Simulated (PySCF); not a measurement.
Predicted microwave data (B3LYP/def2-SVPD in PySCF (dipole) on a GFN2-xTB geometry, gas phase) for one isomer of C4HF5:

| Property | Result |
| --- | --- |
| Rotational constants | A = 2960, B = 1007, C = 994.1 MHz |
| Dipole components | \|μa\| = 0.12 D, \|μb\| = 0.00 D, \|μc\| = 2.53 D |
| Inertial defect | -164.03 u·Å² |
| κ | -0.99 |

**Question.** Which candidate fits, each taken in the one conformer that was computed?
A. `FC(F)(F)C1=CC1(F)F`
B. `[F:1]/[CH:2]=[C:3](\[F:4])[C:5]([F:6])=[C:7]([F:8])[F:9]` with C2–C3–C5–F6 0°
C. `FC1=C(C(F)(F)F)[C@H]1F`
D. `FC1=C[C@@]1(F)C(F)(F)F`

**Answer.** A. It is FC(F)(F)C1=CC1(F)F, a near-prolate asymmetric top, point group Cs. The candidates at the same level (rigid rotor, commonest isotopes):

| SMILES | A (MHz) | B (MHz) | C (MHz) | μa (D) | μb (D) | μc (D) | Δ (u·Å²) | point group | rotor |
| --- | --- | --- | --- | --- | --- | --- | --- | --- | --- |
| FC(F)(F)C1=CC1(F)F | 2960 | 1007 | 994.1 | 0.12 | 0.00 | 2.53 | -164.03 | Cs | near-prolate asymmetric top |
| FC1=C[C@@]1(F)C(F)(F)F | 2499 | 1287 | 1163 | 1.86 | 0.15 | 1.96 | -160.19 | C1 | asymmetric top |
| F/C=C(\F)C(F)=C(F)F | 3178 | 977.5 | 747.6 | 0.03 | 1.10 | 0.00 | 0.00 | Cs | asymmetric top |
| FC1=C(C(F)(F)F)[C@H]1F | 2286 | 1137 | 902.4 | 1.02 | 0.62 | 1.38 | -105.42 | C1 | asymmetric top |

`F/C=C(\F)C(F)=C(F)F` has C 25 % too low; `FC1=C(C(F)(F)F)[C@H]1F` has A 23 % too low; `FC1=C[C@@]1(F)C(F)(F)F` has B 28 % too high. In the right answer the mirror of this Cs structure is the ac plane, so μb vanishes by symmetry. No structure here is proved a minimum.

Time and hardware: 4 timed runs behind this (TDDFT B3LYP/def2-SVPD; inputs of 10 atoms) took 34 to 75 s of wall time each, on one thread of various Arm Neoverse and Intel Xeon processors. The hosts were shared with other jobs, which can slow a run.
